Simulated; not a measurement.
Program: an electronic-structure code. Geometries: PBE0-D4/def2-TZVP. ΔE: electronic, gas phase. CCSD(T)/CBS is the MP2 limit (def2-TZVPP, def2-QZVPP) plus CCSD(T) − MP2 in def2-TZVPP, frozen cores. Elements past krypton have def2 core potentials. For In outer-core shells are correlated without core-valence functions, which leaves a few kJ/mol of doubt a bond. Each species was taken in one conformer, which may not be the lowest. Close contacts that the SMILES don't draw, and that count in the energies: S···B 2.09 Å in `B[SiH](F)[S][InH2]`.

Reaction (formal exchange of groups at the Si–C bond): `B[SiH](F)CC` + `C[S][InH2]` → `B[SiH](F)[S][InH2]` + `CCC`

```tsv
species	CCSD/def2-TZVPP energy (Eh)
`B[SiH](F)CC`	-494.46132
`C[S][InH2]`	-628.23426
`B[SiH](F)[S][InH2]`	-1003.84860
`CCC`	-118.89485
```

Question: Work out ΔE.

Answer: ΔE = (-1003.84860) + (-118.89485) − (-494.46132) − (-628.23426) = -0.04787 Eh = -125.7 kJ/mol. CCSD(T)/CBS gives -141.5 kJ/mol.

Largest T1 diagnostic among the species: 0.015.

In def2-TZVPP, CCSD(T) changes the Hartree–Fock value by −74.2 kJ/mol (the triples alone add −12.0 kJ/mol) and MP2 changes it by −90.1 kJ/mol. From PBE to PBE0 (25 % exact exchange), in def2-TZVPP and without D4, ΔE moves by +3.7 kJ/mol. The D4 term adds −7.7 kJ/mol with B3LYP and −3.7 kJ/mol with PBE0; it sums over pairs of atoms, weighted by their polarisabilities, and B3LYP, whose exchange is more repulsive, gets the larger term.

B3LYP here is the variant with VWN-RPA as its local correlation; programs differ in this.

Wall-clock times of runs on species here (8 to 13 atoms): PBE0-D4/def2-TZVPP single point (4 runs), 2.3 to 6 s each; MP2/def2-QZVPP single point (4 runs), 22 to 32 s each; CCSD(T)/def2-TZVPP single point (4 runs), 55 s to 6.5 min each; PBE0-D4/def2-TZVP vibrational analysis (3 runs), 1.7 to 3.7 min each. They ran on 2 to 4 threads of Arm Neoverse V2 or Intel Xeon Platinum 8175M (where recorded). Some hosts were shared, and the program was a development build.
